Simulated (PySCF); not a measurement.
Al2(mu-H)2(Cl)4 (Al₂Cl₄H₂), SMILES [Cl][AlH][Cl].[Cl][AlH][Cl] (of the two monomers; the molecule is their bridged dimer), neutral, multiplicity 1. Atoms are numbered in the order given.

```xyz
8

Al     0.0000     0.0000     1.2821
Al     0.0000     0.0000    -1.2821
H     -1.1563     0.0000     0.0000
Cl     0.0000     1.8493     2.2559
Cl     0.0000    -1.8493     2.2559
H      1.1563     0.0000     0.0000
Cl     0.0000     1.8493    -2.2559
Cl     0.0000    -1.8493    -2.2559
```

Geometry: B3LYP-D3(BJ)/def2-SVP. The isomer is the one that the SMILES or the coordinates give; other isomers of the formula were not compared.

The numbers are results of IEF-PCM-B3LYP/def2-SVP (PySCF), not measurements.

The values are the electrostatic part of the solvation free energy, E(continuum) − E(gas) at the gas-phase geometry, in a cavity of scaled van der Waals radii (PySCF's table); cavitation and dispersion terms are not included. A continuum can't describe solvent molecules that bind to the metal. In vacuum the orbital gap is 7.24 eV. The dipole moment in vacuum is 0.00 D.

Computed values in water (ε = 78.36), acetone (ε = 20.49), tetrahydrofuran (ε = 7.43):
```tsv
solvent	ε	ΔG(elec) (kcal/mol)	dipole (D)	gap (eV)
water	78.36	-7.6	0.00	7.41
acetone	20.49	-7.1	0.00	7.41
tetrahydrofuran	7.43	-6.0	0.00	7.39
```
